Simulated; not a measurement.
Species: U. Configuration: [Rn] 5f3 6d1 7s2 (the NIST ground configuration). Method: scalar-relativistic Kohn-Sham, MS2 meta-GGA, spin-polarised, spherical densities, finite nucleus; open shells are filled with parallel spins first (spin-orbit coupling, left out, can overturn this in heavy ions); meta-GGA in the generalised Kohn-Sham scheme; Fermi nuclear charge, rms radius 5.8571 fm; computed with a radial shooting solver on a logarithmic mesh with Libxc functionals.

Normalised radial functions P(r) = r R(r), r in bohr:

r,5f up
0.0006412,0.0000
0.001036,0.0000
0.001688,0.0000
0.002728,0.0000
0.004409,0.0000
0.007182,0.0000
0.01161,0.0002
0.01876,0.0011
0.03056,0.0055
0.04938,0.0246
0.0798,0.0901
0.13,0.2463
0.2101,0.4138
0.3395,0.2775
0.5531,-0.3242
0.8939,-0.8302
1.445,-0.7696
2.353,-0.4072
3.803,-0.1412
6.146,-0.0304
10.01,-0.0028

5f up: eigenvalue -4.018 eV, 1 radial node at r = 0.439 bohr, <r> = 1.49 bohr, 90 % of the charge inside 2.44 bohr.

Cost: the calculation behind this took 0.57 s of wall time on one thread (processor not recorded).
